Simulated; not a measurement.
Reactions of `N=[CH][GeH2][CH2]Cl`.

Computed with an electronic-structure code on PBE0-D4/def2-TZVP structures; ΔE is electronic, products minus reactants. CBS: MP2 limit from def2 TZ/QZ plus the TZ coupled-cluster correction, frozen cores. Functionals use def2-TZVPP. B3LYP here is the variant with VWN-RPA as its local correlation; programs differ in this. Elements past krypton have def2 core potentials. For Ge, I, Se outer-core shells are correlated without core-valence functions, which leaves a few kJ/mol of doubt a bond. Scalar relativity is left out up to krypton. Each species was taken in one conformer, which may not be the lowest.

```json
{"reaction": "`N=[CH][GeH2][CH2]Cl` + propane → `CC(C)C=N` + `Cl[CH2][GeH3]`", "PBE0-D4 (kJ/mol)": "-8", "r2SCAN-D4 (kJ/mol)": "-8", "B3LYP-D4 (kJ/mol)": "-4", "ωB97M-V (kJ/mol)": "-8", "CCSD(T)/CBS(def2) (kJ/mol)": "-6"}
{"reaction": "`N=[CH][GeH2][CH2]Cl` + `CC=N` → `[CH3][GeH2][CH]=N` + `N=CCCl`", "PBE0-D4 (kJ/mol)": "-14", "r2SCAN-D4 (kJ/mol)": "-15", "B3LYP-D4 (kJ/mol)": "-11", "ωB97M-V (kJ/mol)": "-13", "CCSD(T)/CBS(def2) (kJ/mol)": "-13"}
{"reaction": "`N=[CH][GeH2][CH2]Cl` + `FC[SiH2][SiH3]` → `[F][GeH2][CH2]Cl` + `N=CC[SiH2][SiH3]`", "PBE0-D4 (kJ/mol)": "-167", "r2SCAN-D4 (kJ/mol)": "-171", "B3LYP-D4 (kJ/mol)": "-165", "ωB97M-V (kJ/mol)": "-168", "CCSD(T)/CBS(def2) (kJ/mol)": "-169"}
{"reaction": "`N=[CH][GeH2][CH2]Cl` + `N[SiH](N)F` → `[NH2][GeH2][CH2]Cl` + `N=C[SiH](N)F`", "PBE0-D4 (kJ/mol)": "53", "r2SCAN-D4 (kJ/mol)": "56", "B3LYP-D4 (kJ/mol)": "54", "ωB97M-V (kJ/mol)": "54", "CCSD(T)/CBS(def2) (kJ/mol)": "55"}
{"reaction": "`N=[CH][GeH2][CH2]Cl` + `OI` → `[OH][GeH2][CH2]Cl` + `N=CI`", "PBE0-D4 (kJ/mol)": "-163", "r2SCAN-D4 (kJ/mol)": "-168", "B3LYP-D4 (kJ/mol)": "-158", "ωB97M-V (kJ/mol)": "-160", "CCSD(T)/CBS(def2) (kJ/mol)": "-160"}
{"reaction": "`N=[CH][GeH2][CH2]Cl` + `C[SeH]` → `C[Se]C=N` + `Cl[CH2][GeH3]`", "PBE0-D4 (kJ/mol)": "-8", "r2SCAN-D4 (kJ/mol)": "-12", "B3LYP-D4 (kJ/mol)": "-7", "ωB97M-V (kJ/mol)": "-2", "CCSD(T)/CBS(def2) (kJ/mol)": "-1"}
{"reaction": "`N=[CH][GeH2][CH2]Cl` + CH₃NH₂ → `Cl[CH2][GeH3]` + `CNC=N`", "PBE0-D4 (kJ/mol)": "-45", "r2SCAN-D4 (kJ/mol)": "-48", "B3LYP-D4 (kJ/mol)": "-41", "ωB97M-V (kJ/mol)": "-38", "CCSD(T)/CBS(def2) (kJ/mol)": "-30"}
{"reaction": "`N=[CH][GeH2][CH2]Cl` + `C#CNC` → `C#[C][GeH2][CH2]Cl` + `CNC=N`", "PBE0-D4 (kJ/mol)": "-92", "r2SCAN-D4 (kJ/mol)": "-98", "B3LYP-D4 (kJ/mol)": "-91", "ωB97M-V (kJ/mol)": "-95", "CCSD(T)/CBS(def2) (kJ/mol)": "-98"}
```

Largest T1 diagnostic: 0.013, for `CNC=N`.

Wall times of runs on species here (3 to 14 atoms): PBE0-D4/def2-TZVPP single point (22 runs), 0.45 to 4.3 s each; B3LYP-D4/def2-TZVPP single point (22 runs), 0.6 to 7.5 s each; B97M-V/def2-TZVPP single point (14 runs), 1.4 to 11 s each; wB97M-V/def2-TZVPP single point (22 runs), 1.6 to 16 s each; CCSD(T)/def2-TZVPP single point (22 runs), 1.9 s to 14 min each; PBE0-D4/def2-TZVP vibrational analysis (14 runs), 5 s to 2 min each. They ran on 2 to 4 threads of Arm Neoverse V1 or Arm Neoverse V2 (where recorded). Some hosts were shared with other jobs. The program was a development build.
